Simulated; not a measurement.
Reactions of `[SiH3][O][InH][Br]`.

Program: an electronic-structure code. Geometries: PBE0-D4/def2-TZVP. ΔE: electronic, gas phase. CBS: MP2 limit from def2 TZ/QZ plus the TZ coupled-cluster correction, frozen cores. This one scheme is used for every species, atoms too. DFT in def2-TZVPP. No spin–orbit coupling; open shells (•) take unrestricted orbitals. Spin–orbit coupling would lower the free atoms: a little for O, Si; clearly for Br; strongly for In. Elements past krypton have def2 core potentials. For Br, In, Sb outer-core shells are correlated without core-valence functions, so the limit isn't a true one: a few kJ/mol of doubt a bond, and 10 to 20 or more in all where bonds break to atoms. Scalar relativity is left out up to krypton. Each species was taken in one conformer, which may not be the lowest.

```tsv
reaction	CCSD(T)/CBS(def2) (kcal/mol)
`[SiH3][O][InH][Br]` + NH₃ → `[NH2][InH][Br]` + silanol	9.1
`[SiH3][O][InH][Br]` + CH₃OH → `C[O][InH][Br]` + silanol	4.9
`[SiH3][O][InH][Br]` → Br• + `[SiH3][O][InH]`•	?
`[SiH3][O][InH][Br]` + H₂ → `[SiH3][O][InH2]` + HBr	29.4
`[SiH3][O][InH][Br]` + `N=C(O)[SiH3]` → `N=C([SiH3])O[SiH3]` + `[OH][InH][Br]`	?
`[SiH3][O][InH][Br]` → Br• + 4 H• + In• + O• + Si•	557.9
`[SiH3][O][InH][Br]` + `[OH][SbH2]` → `[OH][InH][Br]` + `[SiH3][O][SbH2]`	2.3
`[SiH3][O][InH][Br]` + `C[O][AlH2]` → `[AlH2][O]C[SiH3]` + `[OH][InH][Br]`	?
`[SiH3][O][InH][Br]` + H₂O → `[OH][InH][Br]` + silanol	6.5
`[SiH3][O][InH][Br]` + `B[SiH2][SiH3]` → `[Br][InH2]` + `B[SiH]([SiH3])O[SiH3]`	-8.3
```

Problem. Fill in the missing values. (Best estimate.)

Solution. The calculation gave: `[SiH3][O][InH][Br]` → Br• + `[SiH3][O][InH]`•: +89.5 kcal/mol; `[SiH3][O][InH][Br]` + `N=C(O)[SiH3]` → `N=C([SiH3])O[SiH3]` + `[OH][InH][Br]`: +6.1 kcal/mol; `[SiH3][O][InH][Br]` + `C[O][AlH2]` → `[AlH2][O]C[SiH3]` + `[OH][InH][Br]`: +30.1 kcal/mol.

Largest T1 diagnostic: 0.019, for `[SiH3][O][InH]`•.

Wall times of runs on species here (2 to 14 atoms): PBE0-D4/def2-TZVPP single point (21 runs), 0.05 to 5.5 s each; PBE0-D4/def2-TZVP relaxation (21 runs), 0.15 s to 2 min each; CCSD(T)/def2-TZVPP single point (21 runs), 0.1 s to 11 min each; PBE0-D4/def2-TZVP vibrational analysis (19 runs), 0.15 s to 3.6 min each. They ran on 2 to 4 threads of various AMD EPYC, Arm Neoverse and Intel Xeon processors (where recorded). Some hosts were shared, and the program was a development build.
